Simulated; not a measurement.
Problem. All-electron atom: U II in [Rn] 5f3 6d2 (not the ground configuration). Method: Dirac Kohn-Sham, PBE, spin-unpolarised, spherical densities, finite nucleus; open shells fill j = l - 1/2 first; Fermi nuclear charge, rms radius 5.8571 fm; computed with a radial shooting solver on a logarithmic mesh with Libxc functionals. Some entries of the table are withheld. Estimate them.

orbital,occ.,eigenvalue (hartree),<r^2> (bohr^2),<r> (bohr)
1s1/2,2,(1),0.0002621,(2)
2s1/2,2,(3),0.003861,0.05655
2p1/2,2,-766.4067,0.002657,0.04577
2p3/2,4,-625.7786,0.003822,0.05599
3s1/2,2,-200.5291,0.02497,0.1472
3p1/2,2,(4),0.02241,0.1382
3p3/2,4,(5),0.02853,0.1566
3d3/2,4,-134.9896,0.02141,0.1351
3d5/2,6,-128.4137,0.02304,0.1405
4s1/2,2,-51.20057,0.1158,0.3201
4p1/2,2,-45.43896,0.1155,0.3183
4p3/2,4,-36.99336,0.1430,0.3548
4d3/2,4,-27.73366,0.1425,0.3516
4d5/2,6,-26.17970,0.1513,0.3626
4f5/2,6,-14.01421,0.1453,0.3521
4f7/2,8,-13.60945,0.1496,0.3575
5s1/2,2,-11.48386,0.4992,0.6682
5p1/2,2,(6),0.5426,0.6951
5p3/2,4,(7),0.6725,0.7741
5d3/2,4,-3.95183,0.8564,0.8683
5d5/2,6,-3.65589,0.9130,0.8964
6s1/2,2,-1.90684,2.446,1.480
6p1/2,2,-1.26339,3.093,1.658
6p3/2,4,-0.94242,4.070,1.901
5f5/2,3,-0.29784,2.797,1.488
5f7/2,0,-0.26782,3.034,1.543
6d3/2,2,-0.26589,10.47,2.989
6d5/2,0,-0.24626,11.63,3.149

Solution. 
(1) 1s1/2 eigenvalue (hartree): -4250.049
(2) 1s1/2 <r> (bohr): 0.01366
(3) 2s1/2 eigenvalue (hartree): -793.9375
(4) 3p1/2 eigenvalue (hartree): -187.8228
(5) 3p3/2 eigenvalue (hartree): -155.4241
(6) 5p1/2 eigenvalue (hartree): -9.24327
(7) 5p3/2 eigenvalue (hartree): -7.24833

The calculation behind this took 0.21 s of wall time on one thread (processor not recorded).
